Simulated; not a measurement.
Someone proposes this structure and relaxes it. HfCl3(OH) (intended: bonds Hf1–Cl2, Hf1–Cl3, Hf1–Cl4, Hf1–O5, O5–H6), positions of Cl3 and O5 exchanged.

```xyz
6

Hf     0.3546     0.0423    -0.0460
Cl     2.2978     0.9115    -0.7600
Cl    -1.2338     0.9533    -0.0049
Cl    -0.0644    -1.7801    -1.2879
O      0.7760    -0.7429     2.0102
H     -2.1302     0.6158     0.0886
```
Charge 0, spin multiplicity 3.

The numbers are results of PBE0/def2-TZVP with def2 ECPs, unrestricted as run, not measurements.

After 23 energy evaluations the energy has fallen by 989.0 kJ/mol and it keeps the bonding that the shown geometry already has, which is not the intended one. The end point (C1): minimum.

Final geometry:
```xyz
6

Hf     0.7404    -0.0070     0.1737
Cl     2.6664     0.8868    -0.8018
Cl    -1.5817     1.1415     0.2013
Cl    -0.5356    -1.5663    -1.1190
O      1.1074    -0.7529     1.9623
H     -2.3968     0.2977    -0.4166
```

Another start of this set ends 176.5 kJ/mol lower at this level (the intended structure, bonds Hf1–Cl2, Hf1–Cl3, Hf1–Cl4, Hf1–O5, O5–H6; Cs). At the end point <S²> = 2.01. Spin–orbit coupling is left out, which matters for heavy atoms. The multiplicity was held at 3; other spin states were not computed. HfCl3(OH) is a d⁰ Hf(IV) compound with a closed-shell singlet ground state, so both end points are minima on an excited triplet surface, and neither is the ground-state molecule. Bonds are judged by distance (1.2 times the sum of covalent radii, 1.32 for bridging hydrogen, 1.5 where pieces are held stiffly; atoms across a flat four-ring of two O, N, S or halogen bridges, and doubly bridged s-block atoms, are not joined).
